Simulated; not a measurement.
The tantalum ion Ta3+, configuration [Xe] 4f14 5d1 6s1 (not the ground configuration).

Method: scalar-relativistic Kohn-Sham, SCAN, spin-polarised, spherical densities, finite nucleus; open shells are filled with parallel spins first (spin-orbit coupling, left out, can overturn this in heavy ions); meta-GGA in the generalised Kohn-Sham scheme; Fermi nuclear charge, rms radius 5.3507 fm; computed with a radial shooting solver on a logarithmic mesh with Libxc functionals.

Energy parts (hartree):
total: -15602.8454
kinetic: 17138.9502
electron-nucleus: -38449.5259
Hartree: 6023.2065
exchange-correlation: -315.4762

Orbitals (lengths in bohr, moments of r in powers of bohr; r(90%) holds 90 % of the orbital's charge):
orbital  occ.  eigenvalue (hartree)  r(90%)
1s up       1             -2479.366  0.0340
1s down     1             -2479.365  0.0340
2s up       1             -427.9057   0.122
2s down     1             -427.9035   0.122
2p up       3             -375.0216   0.115
2p down     3             -375.0194   0.115
3s up       1             -99.34025   0.300
3s down     1             -99.33998   0.300
3p up       3             -83.50925   0.306
3p down     3             -83.50871   0.306
3d up       5             -65.01039   0.288
3d down     5             -65.00890   0.288
4s up       1             -21.37642   0.658
4s down     1             -21.37468   0.658
4p up       3             -16.15945   0.708
4p down     3             -16.15779   0.708
4d up       5              -9.46026   0.785
4d down     5              -9.45711   0.785
5s down     1              -3.87616    1.57
5s up       1              -3.87083    1.58
5p up       3              -2.60802    1.87
5p down     3              -2.59616    1.83
4f up       7              -2.08847    1.06
4f down     7              -2.07872    1.06
5d up       1              -1.18401    2.73
6s up       1              -1.09450    3.67

The highest occupied level is 6s up at -29.783 eV. The electron density at the nucleus is 1.394e+06 e/bohr^3 (large components only). Summed over all electrons, <r^2> = 38.06 bohr^2, which gives a Langevin (diamagnetic) susceptibility term of -30.1 x 10^-6 cm^3/mol. Spin moment in Bohr magnetons: 2. The density falls to 0.001 e/bohr^3 at r = 3.77 bohr. The spin density at the nucleus is 138.4 e/bohr^3 (1s 0.4, 2s 0.0, 3s 0.5, 4s 1.2, 5s 0.7, 6s 135.6).

Empty levels of this run are not shown, since the potential may be unsettled where no density lies.

Time and hardware: the calculation behind this took 0.4 s of wall time on one thread (processor not recorded).
